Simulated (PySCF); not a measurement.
Stretching BeAt

Set-up: basis Be def2-SVPD, At def2-SVPD with ECP60; scalar-relativistic core potentials; PySCF 2.14. Energies in eV from Be + At in their ground configurations at the same level. State: ²Σ⁺ (doublet), unpaired electrons σ ↑.

```csv
R (Å),PBE,r²SCAN0,BP86,UHF-MP2
1.981,-1.820,-1.885,-1.723,-1.417
2.074,-2.249,-2.310,-2.158,-1.887
2.166,-2.489,-2.545,-2.405,-2.158
2.235,-2.579,-2.628,-2.499,-2.265
2.304,-2.609,-2.652,-2.534,-2.308
2.373,-2.594,-2.629,-2.523,-2.302
2.465,-2.520,-2.544,-2.454,-2.236
2.580,-2.369,-2.378,-2.310,-2.087
2.719,-2.137,-2.128,-2.085,-1.846
2.903,-1.793,-1.758,-1.749,-1.465
```

**Question.** Put a parabola through the three lowest points of the PBE curve and estimate Re, k and ωe (reduced mass 8.641 u; 1 eV/Å² = 0.16022 mdyn/Å; ωe = 1302.8·√(k/μ) cm⁻¹).

**Answer.** Through R = 2.235, 2.304, 2.373 Å the second-order coefficient is 4.73 eV/Å², so Re ≈ 2.315 Å, k ≈ 1.51 mdyn/Å and ωe ≈ 545 cm⁻¹. A polynomial fit of higher order to the unrounded PBE energies gives Re = 2.312 Å, k = 1.48 mdyn/Å, ωe = 539 cm⁻¹; anharmonicity and rounding make the difference.

The higher-order fit for each curve: PBE: Re = 2.312 Å, ωe = 539 cm⁻¹, De = 2.61 eV; r²SCAN0: Re = 2.301 Å, ωe = 555 cm⁻¹, De = 2.65 eV; BP86: Re = 2.319 Å, ωe = 533 cm⁻¹, De = 2.53 eV; UHF-MP2: Re = 2.328 Å, ωe = 545 cm⁻¹, De = 2.31 eV.

Correlated steps freeze 4 core orbitals. Correlated levels converge slowly with the basis: in double zeta they bind strong bonds too weakly, by up to about 1 eV, and carry superposition errors of some tenths. Spin–orbit coupling is left out, which matters for elements this heavy, above all for dissociation energies. The state is the lowest determinant that a PBE0 search found; another state may lie lower at other levels.
